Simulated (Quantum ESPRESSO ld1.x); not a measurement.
All-electron atom: Pa2.9+ in [Xe] 4f14 5d10 5f2 6s1.1 6p6 6d1 (fractional occupations, a model configuration). All-electron calculation, scalar-relativistic Kohn-Sham, PW91, spin-unpolarised, spherical densities, point nucleus. Program: ld1.x of Quantum ESPRESSO 7.5.

Normalised radial functions P(r) = r R(r), r in bohr:

| r | 6s | 6p |
|---|---|---|
| 0.000642 | 0.0484 | 0.0010 |
| 0.0008701 | 0.0592 | 0.0017 |
| 0.001179 | 0.0717 | 0.0027 |
| 0.001611 | 0.0860 | 0.0045 |
| 0.002183 | 0.1008 | 0.0073 |
| 0.002959 | 0.1148 | 0.0117 |
| 0.00401 | 0.1256 | 0.0188 |
| 0.005435 | 0.1291 | 0.0296 |
| 0.007366 | 0.1196 | 0.0459 |
| 0.01006 | 0.0892 | 0.0697 |
| 0.01364 | 0.0338 | 0.0999 |
| 0.01848 | -0.0458 | 0.1336 |
| 0.02505 | -0.1335 | 0.1603 |
| 0.03395 | -0.1910 | 0.1595 |
| 0.04601 | -0.1642 | 0.1050 |
| 0.06236 | -0.0201 | -0.0155 |
| 0.08519 | 0.1891 | -0.1665 |
| 0.1155 | 0.2694 | -0.2252 |
| 0.1565 | 0.0639 | -0.0819 |
| 0.2121 | -0.2897 | 0.1999 |
| 0.2874 | -0.3351 | 0.3135 |
| 0.3895 | 0.1251 | 0.0264 |
| 0.5321 | 0.5512 | -0.4070 |
| 0.7212 | 0.2435 | -0.3919 |
| 0.9774 | -0.5507 | 0.1746 |
| 1.325 | -0.9920 | 0.7597 |
| 1.795 | -0.7834 | 0.8675 |
| 2.433 | -0.3439 | 0.5541 |
| 3.324 | -0.0776 | 0.2000 |
| 4.505 | -0.0086 | 0.0403 |
| 6.105 | -0.0004 | 0.0036 |
| 8.274 | 0.0000 | 0.0001 |

6s: eigenvalue -69.689 eV, 5 radial nodes at r = 0.0157, 0.0643, 0.165, 0.365, 0.796 bohr, <r> = 1.49 bohr, 90 % of the charge inside 2.11 bohr. 6p: eigenvalue -45.554 eV, 4 radial nodes at r = 0.0604, 0.172, 0.397, 0.904 bohr, <r> = 1.80 bohr, 90 % of the charge inside 2.57 bohr.

Run time: the run behind this took 1.5 s of wall time on one thread of Intel Xeon at 2.6 GHz. The host was shared, so the time is rough.
